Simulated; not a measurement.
Results of a calculation; reference values are marked as such.
Species: Al IV. Configuration: [Ne]. Code: a radial shooting solver on a logarithmic mesh with Libxc functionals. Model: scalar-relativistic Kohn-Sham, LDA (Slater exchange, Perdew-Wang correlation), spin-polarised, spherical densities, finite nucleus; Fermi nuclear charge, rms radius 3.061 fm.

Normalised radial functions P(r) = r R(r), r in bohr:

r             1s       2s      2p
0.004705  0.4054   0.1059  0.0016
0.005221  0.4466   0.1166  0.0019
0.005747  0.4880   0.1274  0.0023
0.006377  0.5369   0.1402  0.0028
0.007075  0.5901   0.1540  0.0034
0.007788  0.6433   0.1679  0.0041
0.008642  0.7056   0.1841  0.0050
0.009589  0.7730   0.2016  0.0061
0.01056   0.8399   0.2190  0.0074
0.01171   0.9177   0.2391  0.0090
0.01289   0.9944   0.2589  0.0108
0.01431   1.0828   0.2818  0.0131
0.01587   1.1768   0.3059  0.0160
0.01747   1.2683   0.3294  0.0191
0.01939   1.3722   0.3558  0.0233
0.02151   1.4807   0.3833  0.0282
0.02368   1.5842   0.4092  0.0337
0.02628   1.6992   0.4377  0.0408
0.02892   1.8068   0.4640  0.0485
0.03209   1.9237   0.4919  0.0585
0.03561   2.0392   0.5187  0.0704
0.0392    2.1426   0.5416  0.0834
0.04349   2.2489   0.5637  0.0999
0.04788   2.3394   0.5806  0.1177
0.05312   2.4262   0.5940  0.1402
0.05895   2.4981   0.6009  0.1665
0.06489   2.5484   0.6003  0.1944
0.072     2.5822   0.5904  0.2292
0.07989   2.5913   0.5693  0.2690
0.08794   2.5754   0.5386  0.3106
0.09758   2.5295   0.4914  0.3610
0.1074    2.4597   0.4341  0.4128
0.1192    2.3540   0.3558  0.4746
0.1322    2.2180   0.2603  0.5419
0.1456    2.0676   0.1568  0.6087
0.1615    1.8817   0.0288  0.6851
0.1792    1.6773  -0.1140  0.7646
0.1973    1.4781  -0.2565  0.8394
0.2189    1.2581  -0.4190  0.9199
0.241     1.0580  -0.5723  0.9917
0.2674    0.8518  -0.7363  1.0641
0.2967    0.6632  -0.8918  1.1278
0.3266    0.5096  -1.0216  1.1762
0.3624    0.3684  -1.1408  1.2144
0.3989    0.2626  -1.2258  1.2343
0.4426    0.1736  -1.2859  1.2370
0.4911    0.1088  -1.3094  1.2190
0.5406    0.0671  -1.2975  1.1836
0.5998    0.0374  -1.2494  1.1255
0.6656    0.0194  -1.1681  1.0486
0.7326    0.0099  -1.0684  0.9635
0.8129    0.0044  -0.9409  0.8595
0.8948    0.0019  -0.8122  0.7562
0.9929    0.0007  -0.6691  0.6410
1.102     0.0002  -0.5304  0.5271
1.213     0.0001  -0.4124  0.4271
1.346     0.0000  -0.3006  0.3282
1.493     0.0000  -0.2085  0.2422
1.644     0.0000  -0.1417  0.1758
1.824     0.0000  -0.0880  0.1184
2.007     0.0000  -0.0535  0.0783
2.228     0.0000  -0.0291  0.0472

1s: eigenvalue -1539.9 eV, 0 radial nodes, <r> = 0.121 bohr, 90 % of the charge inside 0.216 bohr. 2s: eigenvalue -142.01 eV, 1 radial node at r = 0.165 bohr, <r> = 0.626 bohr, 90 % of the charge inside 0.989 bohr. 2p: eigenvalue -104.22 eV, 0 radial nodes, <r> = 0.598 bohr, 90 % of the charge inside 1.01 bohr.

The run behind this took 0.1 s (wall time) on one thread (processor not recorded).
